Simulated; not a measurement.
Program: an electronic-structure code.

Input:

```yaml
crystal:
  periodic: [false, false, false]
  atoms:
    - { symbol: Zr, position_ang: [-0.186379, -0.1056, 0.056309] }
    - { symbol: Cl, position_ang: [0.183767, -0.235608, 2.512136] }
    - { symbol: O, position_ang: [1.593657, -0.391981, -0.50447] }
    - { symbol: H, position_ang: [2.519276, -0.398133, -0.794372] }
    - { symbol: F, position_ang: [-0.717635, 1.519115, -0.781649] }
    - { symbol: "N", position_ang: [-1.056032, -1.732651, -0.725646] }
    - { symbol: H, position_ang: [-2.073773, -1.882458, -0.713827] }
    - { symbol: H, position_ang: [-0.593991, -2.490962, -1.242461] }
    - { symbol: Br, position_ang: [-2.834499, 0.166925, 1.358525] }
    - { symbol: H, position_ang: [-1.604391, -0.060747, 2.275456] }
basis:
  gaussian: { orbitals: def2-SVP }
hamiltonian:
  xc: lda
neb:
  order_check: false
  images: 7
  f_tol: 0.05
  max_iterations: 8
  final_atoms:
    - { symbol: Zr, position_ang: [-0.52161209, 0.04257902, -0.1904133] }
    - { symbol: Cl, position_ang: [-0.07109833, -1.44757938, 2.17082498] }
    - { symbol: O, position_ang: [1.36696886, 0.28316842, -0.17328983] }
    - { symbol: H, position_ang: [2.31143743, 0.06552345, -0.13266701] }
    - { symbol: F, position_ang: [-1.14702551, 0.99457111, -1.69663998] }
    - { symbol: "N", position_ang: [-1.17672116, -1.77157486, -0.74642551] }
    - { symbol: H, position_ang: [-1.65844034, -1.96299284, -1.6359391] }
    - { symbol: H, position_ang: [-1.01744501, -2.65138172, -0.23887241] }
    - { symbol: Br, position_ang: [-1.90917914, 1.2171773, 1.70427214] }
    - { symbol: H, position_ang: [-0.94688473, -0.38159051, 2.37915102] }
  initial_path: idpp
  optimiser: quickmin
```

Run as:

```bash
$ dft run input.yaml --threads 4 --pin off --max-ram 5120MiB --backend cpu --events-out ev --progress --plain --runs-dir out
```

What does the program answer?

The input was rejected before any iteration.

```
Error: YAML parse error: error: line 35 column 14: unknown variant `quickmin`, expected one of quadratic_models, fire, lbfgs
  --> <input>:35:14
   |
33 |     - { symbol: H, position_ang: [-0.94688473, -0.38159051, 2.37915102] }
34 |   initial_path: idpp
35 |   optimiser: quickmin
   |              ^ unknown variant `quickmin`, expected one of quadratic_models, fire, lbfgs
```

The LDA/def2-SVP path search behind this (10 atoms in its input) lasted 0.02 s of wall time on 4 threads of Arm Neoverse V2. The host was shared, so the time is rough. The program was a development build.
